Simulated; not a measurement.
CH₄ClOSbSi (`O[Si@H]1[SbH][C@@H]1Cl`), relaxed with RKS PBE-D4/def2-SVP from a rough embedded geometry. The force threshold is 0.03 eV/Å; the program also tests the step.

The species carries charge 0 and has multiplicity 1. Sb takes the def2 core potential.

Start:

```xyz
9

O     0.489    0.610    2.084
Si    0.201   -0.396    0.741
Sb   -2.046    0.076   -0.379
C    -0.053    0.521   -0.779
Cl    0.595   -0.258   -2.256
H     1.509    0.893    1.938
H     1.020   -1.620    0.556
H    -1.955   -1.495   -1.245
H     0.240    1.669   -0.660
```

```tsv
step	energy (eV)	largest force (eV/Å)	largest move (Å)
1	-30064.9137	4.347	0.000
2	-30065.5889	1.669	0.199
3	-30065.6922	0.760	0.157
4	-30065.7230	0.594	0.127
5	-30065.7364	0.464	0.046
6	-30065.7483	0.261	0.069
7	-30065.7535	0.111	0.021
8	-30065.7555	0.233	0.115
9	-30065.7574	0.062	0.055
10 (rejected)	-30065.7542	0.065	0.062
11	-30065.7581	0.018	0.018
```

End:

```xyz
9

O     0.575    0.591    2.063
Si    0.164   -0.296    0.695
Sb   -2.132    0.029   -0.347
C     0.055    0.584   -0.949
Cl    0.763   -0.050   -2.445
H     1.533    0.685    2.217
H     0.811   -1.649    0.631
H    -1.865   -1.583   -0.939
H     0.097    1.690   -0.927
```

Hardware: 4 threads of a server CPU on a shared host. Wall time 18 s, peak host memory 0.19 GiB.
